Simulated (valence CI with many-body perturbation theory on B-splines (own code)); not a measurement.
Es84+ in brief

Method: valence CI with perturbative core correlation (CI+MBPT): five valence electrons over a frozen Dirac-Fock core [Ne], radial functions for each j: 9 s, 9 p, 8 d, 6 f, 3 g, 1 h, with the one-electron correlation potential Σ1, the two-electron term Σ2, the three-electron term Σ3, Breit, model QED; selected CI, second order for the rest, scaled by the run's own slope (own B-spline code, finite nucleus).

The last digits are not significant, and no measured levels were compared; by estimate large intervals hold to a few tenths of a per cent, small ones and those within an open d or f shell to about a per cent. Among the levels kept, up to 1200 cm⁻¹ of a level comes from second order outside the variational space, and about a tenth of that is noise between levels of different J, which matters for small intervals.

Levels are named by their leading jj configuration (3d3/2^4 stands for four electrons in 3d with j = 3/2), which in mixed levels can hold well under half, so a name can repeat and another be missing.

Rates and lifetimes use the calculated energies. Strong lines usually hold to 10 to 20 %, long lifetimes can be off by a factor of two.

**Question.** What is the ground level?

**Answer.** (3s^2 3p1/2^2 3p3/2) J=3/2, composition 49 % 3s2.3p3 2P° + 28 % 3s2.3p3 2D° + 23 % 3s2.3p3 4S°, g = 1.314.

**Question.** What is the ionisation energy?

**Answer.** 12109 eV; NIST lists 12110 ± 200 eV (theoretical).

**Question.** Where does the other parity begin?

**Answer.** At (3s^2 3p1/2^2 3d3/2) J=3/2, 2707.5 × 10³ cm⁻¹.

**Question.** Among levels below 18459 × 10³ cm⁻¹, which E1 lines absorb most strongly from the ground level?

**Answer.** to (3s^2 3p1/2 3p3/2 3d3/2) J=3/2 at 0.6473 nm, f = 0.629; to (3s^2 3p1/2 3p3/2 3d3/2) J=5/2 at 0.6568 nm, f = 0.431; to (3s^2 3p1/2 3p3/2 3d3/2) J=1/2 at 0.6495 nm, f = 0.210.

**Question.** Name the longest-lived excited levels whose lifetime is computed, and their main decay.

**Answer.** (3s^2 3p1/2 3p3/2 3d5/2) J=9/2 at 17351 × 10³ cm⁻¹ lives 716 ps, mostly by E2 to (3s^2 3p1/2^2 3d5/2) J=5/2; (3s^2 3p1/2 3p3/2 3d3/2) J=7/2 at 14836 × 10³ cm⁻¹ lives 144 ps, mostly by E1 to (3s^2 3p1/2 3p3/2^2) J=5/2.

Cost: the run behind this needed 58 s of wall time on one thread of Arm Neoverse N1. The host was shared with other jobs, which can slow a run.
